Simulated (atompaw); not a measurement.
## berkelium (Bk): PAW (atompaw) pseudisation with PBE, scalar-relativistic reference atom.

Input for atompaw 4.2.0.5:

```
Bk 97
GGA-PBE scalarrelativistic loggrid 2001 logderivrange -6 5 276
7 7 6 5 0 0
7 1 0
6 2 0
5 3 9
0 0 0
c
c
c
c
c
v
v
c
c
c
c
v
v
c
c
c
v
c
v
3
2.85 2.75 2.45 2.40
n
n
y
3.8
n
y
2.55
n
custom rrkj vanderbiltortho sinc
bessel
2.15
1.85
2.40
2.85
2.85
2.85
1.40
2.85
PWSCFOUT
UPFDX 0.0125d0 UPFXMIN -7.d0 UPFZMESH 97.d0
END
```

Command:

```bash
atompaw < Bk.input > Bk.log
```

The program printed (summary file):

```
Completed calculations for Bk (AE)

 Exchange-correlation type: GGA, Perdew-Burke-Ernzerhof

 Radial integration grid is logarithmic
 r0 =   7.1773326E-05 h =   6.9620126E-03   n =      2001 rmax =   8.0000000E+01

 Scalar relativistic calculation

 AEatom converged in  37 iterations
   nz     =  97.00
   delta  =       1.371674708105E-13

 All Electron Orbital energies:
  n  l      occupancy      energy
  1  0      2.0000000E+00 -9.7291732E+03
  2  0      2.0000000E+00 -1.8568199E+03
  3  0      2.0000000E+00 -4.7663030E+02
  4  0      2.0000000E+00 -1.2510267E+02
  5  0      2.0000000E+00 -2.8348506E+01
  6  0      2.0000000E+00 -4.0024452E+00
  7  0      2.0000000E+00 -2.8943292E-01
  2  1      6.0000000E+00 -1.5095822E+03
  3  1      6.0000000E+00 -3.8154283E+02
  4  1      6.0000000E+00 -9.4147061E+01
  5  1      6.0000000E+00 -1.8546956E+01
  6  1      6.0000000E+00 -1.7445086E+00
  7  1      0.0000000E+00 -6.5556888E-02
  3  2      1.0000000E+01 -3.0630929E+02
  4  2      1.0000000E+01 -6.5515817E+01
  5  2      1.0000000E+01 -8.9213837E+00
  6  2      0.0000000E+00 -6.5918311E-02
  4  3      1.4000000E+01 -3.6013458E+01
  5  3      9.0000000E+00 -2.6288200E-01

 Total energy
   Total                    :   -64154.89745974837570

 ---
 Completed calculations for Bk (SC)

 Exchange-correlation type: GGA, Perdew-Burke-Ernzerhof

 Radial integration grid is logarithmic
 r0 =   7.1773326E-05 h =   6.9620126E-03   n =      2001 rmax =   8.0000000E+01

 Scalar relativistic calculation

 SCatom converged in   6 iterations
   nz     =  97.00
   delta  =       2.391376287299E-15

 Valence Electron Orbital energies:
  n  l      occupancy      energy
   6  0      2.0000000E+00 -4.0024452E+00
   7  0      2.0000000E+00 -2.8943293E-01
   6  1      6.0000000E+00 -1.7445086E+00
   7  1      0.0000000E+00 -6.5556888E-02
   6  2      0.0000000E+00 -6.5918317E-02
   5  3      9.0000000E+00 -2.6288200E-01

 Total energy
   Total                    :   -64154.89745974852849
   Valence                  :    -1226.51764686095430

 PAW parameters:
       lmax =            3
         rc =    2.8695651414711585
        irc =         1523
   rc_shape =    2.7521635756717497
    rc_vloc =    2.4620444515346223
    rc_core =    2.4111538999903153
   Vloc: truncated form - Vps(r)=A.sin(qr)/r for r<rc
   Projector type: RRKJ pseudization + Vanderbilt ortho.
   Sinc^2 compensation charge shape zeroed at   2.7522E+00

 Number of basis functions     8
 No.   n  nodes  l      Energy         Cp coeff         Occ
  1    6    5    0   -0.4002445E+01 -0.5694368E+00  0.2000000E+01
  2    7    6    0   -0.2894329E+00 -0.2145756E+02  0.2000000E+01
  3    6    4    1   -0.1744509E+01 -0.1302347E+01  0.6000000E+01
  4    7    5    1   -0.6555689E-01 -0.7480232E+01  0.0000000E+00
  5    6    3    2   -0.6591832E-01  0.4445222E+00  0.0000000E+00
  6  999    4    2    0.3800000E+01  0.1775728E+01  0.0000000E+00
  7    5    1    3   -0.2628820E+00 -0.1631915E+00  0.9000000E+01
  8  999    2    3    0.2550000E+01  0.2215855E+01  0.0000000E+00

 Eigenvalues of overlap operator (in the basis of projectors):
    1        1.09066276E-01
    2        2.18420536E-01
    3        4.56464802E-01
    4        2.91319900E+00
    5        5.20630055E+00
    6        1.78813821E+01
    7        2.14226514E+01
    8        3.79674021E+01

 Orbital leakage outside PAW augmentation regions
   orb  is_core?  %out_of_sphere
   1 0    T           0.00
   2 0    T           0.00
   3 0    T           0.00
   4 0    T           0.00
   5 0    T           0.00
   6 0    F           0.33
   7 0    F          78.61
   2 1    T           0.00
   3 1    T           0.00
   4 1    T           0.00
   5 1    T           0.00
   6 1    F           3.92
   7 1    F          96.68
   3 2    T           0.00
   4 2    T          -0.00
   5 2    T           0.00
   6 2    F          63.07
   4 3    T           0.00
   5 3    F           2.71

 Summary of PAW energies
   Total valence energy     :  -1226.51764577861877
   Smooth energy            :     89.54995997001947
   One center               :  -1316.06760574863824
   Smooth kinetic           :    102.68992910797915
   Vloc energy              :      8.32982794053566
   Smooth exch-corr         :    -23.29452770417268
   One-center xc            :  -1017.10789432714910
```

The run took about 15 s on one core of a shared server CPU.
